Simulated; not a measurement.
Two members of one family (Ln(fmdH)3), computed with an electronic-structure code in the gas phase; def2 core potentials for Dy, Tb, no spin–orbit coupling. The two geometries come from different levels. HOMO and LUMO are taken over both spins. With an open 4f shell the SCF may have ended above the lowest state. The structures are stationary points that may keep the symmetry of their start.

First: Tb(fmdH)3 (septet, charge 0, r2SCAN-D4/def2-SVP geometry).

```xyz
19

Tb    0.006   -0.001    0.004
N    -0.685   -2.011   -1.043
C     0.495   -2.582   -0.839
N     1.429   -1.887   -0.203
H    -1.349   -2.593   -1.543
H     0.698   -3.614   -1.197
H     2.304   -2.381   -0.080
N    -2.059    0.834    0.813
C    -1.780    0.464    2.055
N    -0.617   -0.128    2.289
H    -2.967    1.275    0.703
H    -2.503    0.645    2.880
H    -0.467   -0.382    3.259
N     0.378    1.402   -1.868
C     1.285    2.117   -1.217
N     1.571    1.780    0.034
H     0.200    1.717   -2.816
H     1.790    2.979   -1.705
H     2.272    2.367    0.473
```

| level | HOMO (eV) | LUMO (eV) | gap (eV) |
| --- | --- | --- | --- |
| PBE-D4/def2-SVP | -3.77 | -2.86 | 0.92 |
| PBE-D4/def2-TZVP | -4.06 | -3.12 | 0.93 |
| r2SCAN-D4/def2-TZVP | -3.67 | -1.78 | 1.89 |
| PBE0-D4/def2-SVP | -5.96 | 0.54 | 6.50 |
| PBE0-D4/def2-TZVP | -6.19 | 0.26 | 6.45 |

Metal–donor distances: 6 × N 2.37 Å.

Second: Dy(fmdH)3 (sextet, charge 0, PBE-D4/def2-SVP geometry).

```xyz
19

Dy   -0.010   -0.024   -0.040
N    -0.915   -0.507    2.102
C     0.125   -1.275    2.423
N     1.054   -1.491    1.493
H    -1.584   -0.358    2.859
H     0.219   -1.720    3.447
H     1.838   -2.067    1.802
N    -0.736    2.222   -0.284
C     0.490    2.695   -0.074
N     1.482    1.818    0.068
H    -1.460    2.938   -0.362
H     0.681    3.796   -0.014
H     2.397    2.236    0.247
N    -1.533   -1.218   -1.403
C    -0.615   -1.419   -2.347
N     0.604   -0.925   -2.139
H    -2.450   -1.619   -1.604
H    -0.860   -1.983   -3.282
H     1.272   -1.100   -2.892
```

Estimate how these quantities change from the first to the second (second minus first).


| level | Δ HOMO (eV) | Δ LUMO (eV) | Δ gap (eV) |
| --- | --- | --- | --- |
| PBE-D4/def2-SVP | -0.64 | -0.74 | -0.10 |
| PBE-D4/def2-TZVP | -0.64 | -0.74 | -0.10 |
| r2SCAN-D4/def2-TZVP | -1.32 | -1.20 | 0.12 |
| PBE0-D4/def2-SVP | 0.07 | -0.62 | -0.69 |
| PBE0-D4/def2-TZVP | 0.08 | -0.55 | -0.62 |

Metal–donor distances: 6 × N 2.37 Å.

Wall-clock times with 19 atoms in the input: PBE-D4/def2-SVP single point (2 runs), 41 to 46 s each; PBE0-D4/def2-SVP single point (2 runs), 59 s to 2.2 min each; PBE-D4/def2-TZVP single point (2 runs), 73 s to 2.5 min each; r2SCAN-D4/def2-TZVP single point (2 runs), 2.7 to 5.8 min each; PBE-D4/def2-SVP relaxation, 4.4 min; PBE0-D4/def2-TZVP single point (2 runs), 2.3 to 9.2 min each; r2SCAN-D4/def2-SVP relaxation, 11 min. They ran on 4 threads of Arm Neoverse V2 or Intel Xeon at 2.8 GHz. Launch command: `dft run in.yaml --threads 4 --pin off --events-out ev --progress --plain --max-ram 6963MiB`. The times give a sense of scale, and aren't a controlled comparison. The hosts were shared with other jobs. The program was a development build.
